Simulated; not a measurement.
Reactions of `C=[C](Cl)[AlH][SiH3]`.

Gas-phase electronic energies from the program, PBE0-D4/def2-TZVP geometries. CCSD(T)/CBS is the MP2 limit (def2-TZVPP, def2-QZVPP) plus CCSD(T) − MP2 in def2-TZVPP, frozen cores. This one scheme is used for every species. DFT in def2-TZVPP. One conformer a species, not always the lowest. Close contacts that the SMILES don't draw, and that count in the energies: H···Al 2.01 Å in `[AlH2][S][AlH][SiH3]`.

| reaction | PBE-D4 (kcal/mol) | HF/CBS(def2) (kcal/mol) | r2SCAN-D4 (kcal/mol) | CCSD/CBS(def2) (kcal/mol) | CCSD(T)/CBS(def2) (kcal/mol) |
| --- | --- | --- | --- | --- | --- |
| `C=[C](Cl)[AlH][SiH3]` + `[SiH3]S` → `[SiH3][AlH][S][SiH3]` + `C=CCl` | -27.4 | -26.6 | -28.1 | -27.3 | -27.4 |
| `C=[C](Cl)[AlH][SiH3]` + `C[SiH](F)[SiH3]` → `C=[C](Cl)[AlH][CH3]` + `F[SiH]([SiH3])[SiH3]` | 3.0 | 4.0 | 2.8 | 3.4 | 3.3 |
| `C=[C](Cl)[AlH][SiH3]` + `BCC(C)O` → `BCC(O)[SiH3]` + `C=[C](Cl)[AlH][CH3]` | 1.7 | 1.3 | 0.2 | 0.5 | 0.3 |
| `C=[C](Cl)[AlH][SiH3]` + `[AlH2][SH]` → `[AlH2][S][AlH][SiH3]` + `C=CCl` | -28.9 | -22.7 | -29.5 | -26.9 | -27.6 |
| `C=[C](Cl)[AlH][SiH3]` + `FC[SiH]1[AlH][SiH2]1` → `C=[C](Cl)[AlH][F]` + `[SiH3]C[SiH]1[AlH][SiH2]1` | -65.4 | -71.5 | -70.7 | -73.2 | -73.2 |
| `C=[C](Cl)[AlH][SiH3]` + `C#C[SiH2]CC` → `C#C[SiH2][AlH][SiH3]` + `C=C(Cl)CC` | -3.9 | 13.3 | -2.3 | 5.3 | 3.2 |
| `C=[C](Cl)[AlH][SiH3]` + `F[CH2][AlH][F]` → `F[CH2][AlH][SiH3]` + `C=[C](Cl)[AlH][F]` | -0.1 | -0.7 | -0.4 | -0.3 | -0.1 |
| `C=[C](Cl)[AlH][SiH3]` + PH₃ → `[SiH3][AlH][PH2]` + `C=CCl` | -10.0 | -8.1 | -9.5 | -8.5 | -8.4 |
| `C=[C](Cl)[AlH][SiH3]` + `O[SiH2]S` → `[OH][AlH][SiH3]` + `C=C(Cl)[SiH2]S` | -7.8 | -5.4 | -7.4 | -7.3 | -7.5 |
| `C=[C](Cl)[AlH][SiH3]` + `CCl` → `[SiH3][AlH][Cl]` + `C=C(C)Cl` | -45.5 | -49.4 | -48.2 | -48.0 | -47.3 |

Largest T1 diagnostic: 0.015, for `C#C[SiH2][AlH][SiH3]`.

Wall-clock times of runs on species here (4 to 14 atoms): PBE-D4/def2-TZVPP single point (27 runs), 0.55 to 6 s each; PBE0-D4/def2-TZVPP single point (27 runs), 0.6 to 8.5 s each; MP2/def2-QZVPP single point (23 runs), 5.5 to 54 s each; PBE0-D4/def2-TZVP relaxation (27 runs), 2.5 s to 3.1 min each; CCSD(T)/def2-TZVPP single point (27 runs), 1 s to 10 min each; PBE0-D4/def2-TZVP vibrational analysis (21 runs), 8.5 s to 7.6 min each. They ran on 2 to 4 threads of various AMD EPYC, Arm Neoverse and Intel Xeon processors (where recorded). Some hosts were shared with other jobs. The program was a development build.
